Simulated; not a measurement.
Question: The plutonium ion Pu+, 93 electrons, occupied as [Rn] 5f6 7s1 (the NIST ground configuration). Calculated with a radial shooting solver on a logarithmic mesh with Libxc functionals: scalar-relativistic Kohn-Sham, BLYP, spin-polarised, spherical densities, point nucleus; open shells are filled with parallel spins first (spin-orbit coupling, left out, can overturn this in heavy ions). Some entries of the table are withheld. Estimate them.

orbital,occ.,eigenvalue (eV),<r> (bohr),r(max) (bohr)
1s up,1,-122425.9,0.01320,0.007795
1s down,1,-122425.9,0.01320,0.007795
2s up,1,-23082.65,0.05541,0.04666
2s down,1,-23082.63,0.05541,0.04666
2p up,3,-19011.78,0.05199,0.04016
2p down,3,-19011.76,0.05199,0.04016
3s up,1,-5871.036,0.1431,0.1323
3s down,1,-5870.467,0.1430,0.1323
3p up,3,-4747.861,0.1479,0.1357
3p down,3,-4747.266,0.1479,0.1357
3d up,5,-3810.178,0.1347,0.1110
3d down,5,-3809.713,0.1347,0.1110
4s up,1,-1517.387,0.3091,0.2942
4s down,1,-1517.006,0.3091,0.2942
4p up,3,-1151.098,0.3341,0.3157
4p down,3,-1150.779,0.3341,0.3157
4d up,5,-795.1373,0.3462,0.3185
4d down,5,-794.7870,0.3462,0.3186
4f up,7,-421.9161,0.3405,0.2755
4f down,7,-421.3626,0.3404,0.2756
5s up,1,-343.5550,0.6395,0.6083
5s down,1,-341.6983,0.6381,0.6075
5p up,3,-229.4011,0.7220,0.6776
5p down,3,-226.9489,0.7199,0.6763
5d up,5,-112.6652,0.8450,0.7639
5d down,5,-109.6385,0.8423,0.7614
6s up,1,-56.0347,1.412,1.291
6s down,1,-52.9628,1.424,1.295
6p up,3,-29.1468,1.767,1.555
6p down,3,-26.7756,1.797,1.569
7s up,1,-9.2664,3.711,3.277
5f up,6,-8.8544,(1),0.9942
7s down,0,-8.3491,3.819,3.354
5f down,0,-5.8699,(2),0.9938

Answer: 
(1) 5f up <r> (bohr): 1.396
(2) 5f down <r> (bohr): 1.488

Timing: the calculation behind this took 0.49 s (wall time) on one thread (processor not recorded).
